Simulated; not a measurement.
Isolated molecules relaxed with PBE0-D4/def2-TZVP; ΔE leaves out vibrations. CCSD(T)/CBS is the MP2 limit (def2-TZVPP, def2-QZVPP) plus CCSD(T) − MP2 in def2-TZVPP, frozen cores. This one scheme is used for every species. Functionals use def2-TZVPP. Scalar relativity is left out up to krypton.

Reaction (cleavage of the B–B bond): `BB1BO1` + `C[NH][ZnH]` → `B[N](C)[ZnH]` + `B1BO1`

| level | ΔE (kJ/mol) |
| --- | --- |
| PBE-D4 | -146.8 |
| PBE0 | -151.2 |
| HF/def2-TZVPP | -158.2 |
| MP2/def2-TZVPP | -173.7 |
| CCSD(T)/def2-TZVPP | -167.5 |
| MP2/def2-QZVPP | -170.8 |
| SCS-MP2/def2-QZVPP | -168.3 |
| MP2/CBS(def2) | -168.9 |

What does CCSD(T)/CBS give? (Estimate.)

Computed: -162.7 kJ/mol. The listed levels differ from it by 15.9, 11.5, 4.5, -11.0, -4.8, -8.1, -5.6, -6.2 kJ/mol.

Largest T1 diagnostic among the species: 0.017.

In def2-TZVPP, CCSD(T) changes the Hartree–Fock value by −9.3 kJ/mol (the triples alone add −2.8 kJ/mol) and MP2 by −15.5 kJ/mol. From PBE to PBE0 (25 % exact exchange), in def2-TZVPP and without D4, ΔE moves by −6.8 kJ/mol. The D4 term adds −3.9 kJ/mol with B3LYP and −2.0 kJ/mol with PBE0; it sums over pairs of atoms, weighted by their polarisabilities, and B3LYP, whose exchange is more repulsive, gets the larger term.

B3LYP here is the variant with VWN-RPA as its local correlation; programs differ in this.

Wall-clock times of runs on species here (5 to 10 atoms): PBE-D4/def2-TZVPP single point (4 runs), 0.8 to 2.1 s each on 2 to 4 threads; PBE0-D4/def2-TZVP vibrational analysis (3 runs), 13 to 62 s each on 2 threads. They ran on various AMD EPYC, Arm Neoverse and Intel Xeon processors. The hosts were shared with other jobs. The program was a development build.
